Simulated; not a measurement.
The niobium ion Nb2+, 39 electrons, occupied as [Kr] 4d3. All-electron calculation, Dirac Kohn-Sham, LDA (Slater exchange, VWN5 correlation), spin-unpolarised, spherical densities, point nucleus; open shells fill j = l - 1/2 first. Program: a radial shooting solver on a logarithmic mesh with Libxc functionals.

Normalised radial functions P(r) = r R(r) (large component), r in bohr:

r,3d3/2,4s1/2,4p3/2
0.005099,0.0003,0.1280,0.0073
0.005889,0.0004,0.1417,0.0096
0.006747,0.0005,0.1552,0.0123
0.007791,0.0008,0.1696,0.0160
0.008998,0.0012,0.1838,0.0208
0.01039,0.0017,0.1972,0.0268
0.01191,0.0025,0.2084,0.0341
0.01375,0.0037,0.2177,0.0436
0.01588,0.0055,0.2232,0.0554
0.01834,0.0081,0.2235,0.0700
0.02118,0.0119,0.2169,0.0878
0.02426,0.0170,0.2028,0.1077
0.02802,0.0247,0.1778,0.1324
0.03236,0.0357,0.1411,0.1606
0.03738,0.0511,0.0916,0.1921
0.04282,0.0713,0.0333,0.2237
0.04945,0.1004,-0.0395,0.2576
0.05711,0.1399,-0.1204,0.2893
0.06596,0.1924,-0.2035,0.3149
0.07617,0.2610,-0.2807,0.3296
0.08727,0.3430,-0.3384,0.3285
0.1008,0.4500,-0.3718,0.3055
0.1164,0.5786,-0.3648,0.2551
0.1344,0.7273,-0.3079,0.1740
0.154,0.8822,-0.2052,0.0697
0.1779,1.0535,-0.0495,-0.0644
0.2054,1.2200,0.1381,-0.2109
0.2372,1.3661,0.3297,-0.3509
0.274,1.4744,0.4886,-0.4607
0.3139,1.5273,0.5737,-0.5145
0.3625,1.5202,0.5647,-0.4989
0.4186,1.4443,0.4384,-0.3975
0.4835,1.3050,0.2021,-0.2129
0.5539,1.1279,-0.0936,0.0216
0.6397,0.9120,-0.4346,0.3029
0.7388,0.6904,-0.7450,0.5778
0.8532,0.4858,-0.9699,0.8041
0.9854,0.3150,-1.0737,0.9480
1.129,0.1923,-1.0542,0.9923
1.304,0.1033,-0.9296,0.9448
1.506,0.0494,-0.7392,0.8208
1.739,0.0208,-0.5303,0.6527
1.992,0.0080,-0.3514,0.4840
2.301,0.0025,-0.2034,0.3216
2.657,0.0006,-0.1040,0.1928
3.069,0.0001,-0.0462,0.1031
3.544,0.0000,-0.0175,0.0484
4.06,0.0000,-0.0059,0.0207
4.689,0.0000,-0.0016,0.0071
5.416,0.0000,-0.0003,0.0020
6.254,0.0000,-0.0001,0.0005
7.165,0.0000,0.0000,0.0001
8.275,0.0000,0.0000,0.0000
9.557,0.0000,0.0000,0.0000

3d3/2: eigenvalue -215.84 eV, 0 radial nodes, <r> = 0.431 bohr, 90 % of the charge inside 0.692 bohr. 4s1/2: eigenvalue -75.894 eV, 3 radial nodes at r = 0.0458, 0.185, 0.532 bohr, <r> = 1.15 bohr, 90 % of the charge inside 1.68 bohr. 4p3/2: eigenvalue -51.230 eV, 2 radial nodes at r = 0.166, 0.548 bohr, <r> = 1.30 bohr, 90 % of the charge inside 1.93 bohr.

Timing: the run behind this needed 0.12 s of wall time on one thread (processor not recorded).
